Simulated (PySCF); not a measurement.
Isomers of C6H11N.

All values: PBE0/def2-SVPD (PySCF) at GFN2-xTB geometries, gas phase, one conformer each. Core orbitals are frozen in the response; Δα² is half the sum of the squared differences of the principal polarisabilities.

Question: Rank by HOMO–LUMO gap, lowest first.
A. `C/N=C1\CC[C@@H]1C`
B. `[CH3:1][CH2:2][N:3]1[CH2:4][CH:5]=[CH:6][CH2:7]1` with C1–C2–N3–C4 66°, C2–N3–C4–C5 147°, N3–C4–C5–C6 -11°, C5–C6–C7–N3 11°, C2–N3–C7–C6 -148°
C. `[CH2:1]1[CH2:2][CH:3]([C@@H:4]2[CH2:5][NH:6]2)[CH2:7]1` with C2–C3–C4–C5 -96°, C7–C1–C2–C3 9°, C1–C2–C3–C4 -128°, C3–C4–C5–N6 -110°, C2–C3–C7–C1 9°
D. `[CH2:1]=[CH:2][CH2:3][N:4]([CH3:5])[CH:6]=[CH2:7]` with C1–C2–C3–N4 124°, C2–C3–N4–C5 -66°, C3–N4–C6–C7 -156°

Answer: D (5.73 eV), B (6.36 eV), A (6.74 eV), C (7.66 eV).

Question: Rank by mean static polarisability, highest first.
A. `[CH2:1]=[CH:2][CH2:3][N:4]([CH3:5])[CH:6]=[CH2:7]` with C1–C2–C3–N4 124°, C2–C3–N4–C5 -66°, C3–N4–C6–C7 -156°
B. `[CH3:1][CH2:2][N:3]1[CH2:4][CH:5]=[CH:6][CH2:7]1` with C1–C2–N3–C4 66°, C2–N3–C4–C5 147°, N3–C4–C5–C6 -11°, C5–C6–C7–N3 11°, C2–N3–C7–C6 -148°
C. `[CH2:1]1[CH2:2][CH:3]([C@@H:4]2[CH2:5][NH:6]2)[CH2:7]1` with C2–C3–C4–C5 -96°, C7–C1–C2–C3 9°, C1–C2–C3–C4 -128°, C3–C4–C5–N6 -110°, C2–C3–C7–C1 9°

Answer: A (12.62 Å³), B (11.56 Å³), C (11.05 Å³).

All values together:

| SMILES | μ (D) | HOMO (eV) | LUMO (eV) | α (Å³) | Δα (Å³) |
| --- | --- | --- | --- | --- | --- |
| CCN1CC=CC1 | 0.64 | -5.90 | 0.47 | 11.56 | 3.31 |
| C/N=C1\CC[C@@H]1C | 1.67 | -6.71 | 0.03 | 11.67 | 4.30 |
| C=CCN(C)C=C | 1.42 | -5.69 | 0.04 | 12.62 | 6.34 |
| C1CC([C@@H]2CN2)C1 | 1.73 | -6.87 | 0.79 | 11.05 | 2.91 |

Conformers: `[CH3:1][CH2:2][N:3]1[CH2:4][CH:5]=[CH:6][CH2:7]1` with C1–C2–N3–C4 66°, C2–N3–C4–C5 147°, N3–C4–C5–C6 -11°, C5–C6–C7–N3 11°, C2–N3–C7–C6 -148°; `[CH2:1]=[CH:2][CH2:3][N:4]([CH3:5])[CH:6]=[CH2:7]` with C1–C2–C3–N4 124°, C2–C3–N4–C5 -66°, C3–N4–C6–C7 -156°; `[CH2:1]1[CH2:2][CH:3]([C@@H:4]2[CH2:5][NH:6]2)[CH2:7]1` with C2–C3–C4–C5 -96°, C7–C1–C2–C3 9°, C1–C2–C3–C4 -128°, C3–C4–C5–N6 -110°, C2–C3–C7–C1 9°.

Run times: 4 timed runs behind this (TDDFT PBE0/def2-SVPD; inputs of 18 atoms) took 24 to 47 s of wall time each, on one thread of various AMD EPYC, Arm Neoverse and Intel Xeon processors. The hosts were shared with other jobs.
